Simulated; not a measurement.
Results at the PBE0-D4/def2-TZVP geometry: HOMO–LUMO gap (PBE/def2-TZVPP) 4.44 eV; size of the dipole moment (B3LYP/def2-TZVPP) 1.55 D; LUMO energy (PBE0/def2-TZVPP) 0.20 eV.

Each molecule was computed in one conformer, which needn't be the lowest.

Question: Which molecule gave them?
A. `[BH2][AlH][O][SiH2]C`
B. `C=C(C=O)CC`
C. `C=C=C(C)OC`
D. `C=C(C)C(C)=O`

Answer: C. The others give `C=C(C)C(C)=O`: 3.11, 2.81, -1.53; `[BH2][AlH][O][SiH2]C`: 2.71, 0.50, -2.43; `C=C(C=O)CC`: 3.13, 2.87, -1.71.

B3LYP here is the variant with VWN-RPA as its local correlation; programs differ in this.

Wall time of a run on species here: PBE0-D4/def2-TZVP vibrational analysis, 3.5 min. It ran on 4 threads of Arm Neoverse V2. Shared host; development build.
